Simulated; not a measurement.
The numbers below are computed, except where a source is named.
Fr3+, 84 electrons, occupied as [Xe] 4f14 5d8 6s2 6p4 5f2 (not the ground configuration). Code: a radial shooting solver on a logarithmic mesh with Libxc functionals. Model: scalar-relativistic Kohn-Sham, r2SCAN, spin-polarised, spherical densities, finite nucleus; open shells are filled with parallel spins first (spin-orbit coupling, left out, can overturn this in heavy ions); meta-GGA in the generalised Kohn-Sham scheme; Fermi nuclear charge, rms radius 5.6951 fm. Some entries of the table are withheld. Estimate them.

orbital,occ.,eigenvalue (eV),<r^2> (bohr^2),<r> (bohr)
1s up,1,-101470.9,0.0003057,0.01480
1s down,1,-101470.8,0.0003057,0.01480
2s up,1,-18632.06,0.004599,0.06221
2s down,1,-18631.56,0.004599,0.06221
2p up,3,-15759.62,0.004006,0.05719
2p down,3,-15759.16,0.004006,0.05719
3s up,1,-4640.470,0.02944,0.1603
3s down,1,-4640.188,0.02944,0.1603
3p up,3,-3827.705,0.03100,0.1634
3p down,3,-3827.370,0.03099,0.1634
3d up,5,-3058.592,0.02576,0.1484
3d down,5,-3058.110,0.02576,0.1484
4s up,1,-1161.704,0.1381,0.3500
4s down,1,-1161.142,0.1382,0.3501
4p up,3,-894.5244,0.1593,0.3746
4p down,3,-894.0527,0.1593,0.3746
4d up,5,-603.2481,0.1761,0.3910
4d down,5,-602.6800,0.1760,0.3909
4f up,7,-287.5857,0.1860,0.3968
4f down,7,-286.8540,0.1854,0.3964
5s up,1,-265.2542,0.6266,0.7489
5s down,1,-262.3615,0.6229,0.7467
5p up,3,-185.8108,0.7950,0.8417
5p down,3,-182.3923,0.7895,0.8388
5d up,5,-96.5046,1.161,1.010
5d down,3,-92.5957,1.152,1.006
6s up,1,-60.8478,3.089,1.665
6s down,1,-56.6813,3.148,1.680
6p up,3,-41.2810,4.392,1.984
6p down,1,-37.5840,4.548,2.017
6d up,0,-20.8527,8.484,2.743
5f up,2,(1),3.843,1.786
7s up,0,-19.4049,14.23,3.579
6d down,0,-17.9937,9.425,2.881
7s down,0,-17.3576,15.88,3.774
5f down,0,(2),4.267,1.863
7p up,0,-14.3614,21.39,4.395

Answer. 
(1) 5f up eigenvalue (eV): -20.7367
(2) 5f down eigenvalue (eV): -16.7746

Run time: the run behind this needed 0.24 s of wall time on one thread (processor not recorded).
